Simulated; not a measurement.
Values are calculated unless marked as measured or tabulated.
Species: Fm2+. Configuration: [Rn] 5f11 7p1 (not the ground configuration).

Level of theory: scalar-relativistic Kohn-Sham, r2SCAN, spin-polarised, spherical densities, finite nucleus; open shells are filled with parallel spins first (spin-orbit coupling, left out, can overturn this in heavy ions); meta-GGA in the generalised Kohn-Sham scheme; Fermi nuclear charge, rms radius 5.89 fm (estimated from 0.836 A^(1/3) + 0.57 fm) (a radial shooting solver on a logarithmic mesh with Libxc functionals).

Energy parts (hartree):
total: -34695.8060
kinetic: 42395.4508
electron-nucleus: -89222.9247
Hartree: 12681.4547
exchange-correlation: -549.7868

Orbitals (lengths in bohr, moments of r in powers of bohr; r(90%) holds 90 % of the orbital's charge):
1s up: occ. 1; eigenvalue (hartree) -5245.392; r(90%) 0.0225
1s down: occ. 1; eigenvalue (hartree) -5245.392; r(90%) 0.0225
2s up: occ. 1; eigenvalue (hartree) -1015.738; r(90%) 0.0790
2s down: occ. 1; eigenvalue (hartree) -1015.738; r(90%) 0.0790
2p up: occ. 3; eigenvalue (hartree) -816.5355; r(90%) 0.0789
2p down: occ. 3; eigenvalue (hartree) -816.5350; r(90%) 0.0789
3s up: occ. 1; eigenvalue (hartree) -264.3596; r(90%) 0.191
3s down: occ. 1; eigenvalue (hartree) -264.3358; r(90%) 0.191
3p up: occ. 3; eigenvalue (hartree) -209.9512; r(90%) 0.204
3p down: occ. 3; eigenvalue (hartree) -209.9257; r(90%) 0.204
3d up: occ. 5; eigenvalue (hartree) -168.5726; r(90%) 0.193
3d down: occ. 5; eigenvalue (hartree) -168.5530; r(90%) 0.193
4s up: occ. 1; eigenvalue (hartree) -71.43842; r(90%) 0.399
4s down: occ. 1; eigenvalue (hartree) -71.42758; r(90%) 0.399
4p up: occ. 3; eigenvalue (hartree) -53.67932; r(90%) 0.439
4p down: occ. 3; eigenvalue (hartree) -53.67294; r(90%) 0.439
4d up: occ. 5; eigenvalue (hartree) -37.83341; r(90%) 0.464
4d down: occ. 5; eigenvalue (hartree) -37.82498; r(90%) 0.464
4f up: occ. 7; eigenvalue (hartree) -21.83849; r(90%) 0.467
4f down: occ. 7; eigenvalue (hartree) -21.81919; r(90%) 0.467
5s up: occ. 1; eigenvalue (hartree) -17.11640; r(90%) 0.801
5s down: occ. 1; eigenvalue (hartree) -17.05349; r(90%) 0.800
5p up: occ. 3; eigenvalue (hartree) -11.46583; r(90%) 0.914
5p down: occ. 3; eigenvalue (hartree) -11.37980; r(90%) 0.913
5d up: occ. 5; eigenvalue (hartree) -6.03109; r(90%) 1.08
5d down: occ. 5; eigenvalue (hartree) -5.93061; r(90%) 1.08
6s up: occ. 1; eigenvalue (hartree) -3.09755; r(90%) 1.76
6s down: occ. 1; eigenvalue (hartree) -3.02395; r(90%) 1.78
6p up: occ. 3; eigenvalue (hartree) -1.73750; r(90%) 2.22
6p down: occ. 3; eigenvalue (hartree) -1.69242; r(90%) 2.24
5f up: occ. 7; eigenvalue (hartree) -1.05877; r(90%) 1.67
5f down: occ. 4; eigenvalue (hartree) -0.96570; r(90%) 1.70
7p up: occ. 1; eigenvalue (hartree) -0.46356; r(90%) 5.71

The highest occupied level is 7p up at -12.614 eV. Summed over all electrons, <r^2> = 66.36 bohr^2, which gives a Langevin (diamagnetic) susceptibility term of -52.6 x 10^-6 cm^3/mol. The electron density at the nucleus is 1.368e+07 e/bohr^3 (large components only). The density falls to 0.001 e/bohr^3 at r = 4.62 bohr.

Cost: the run behind this took 0.41 s of wall time on one thread (processor not recorded).
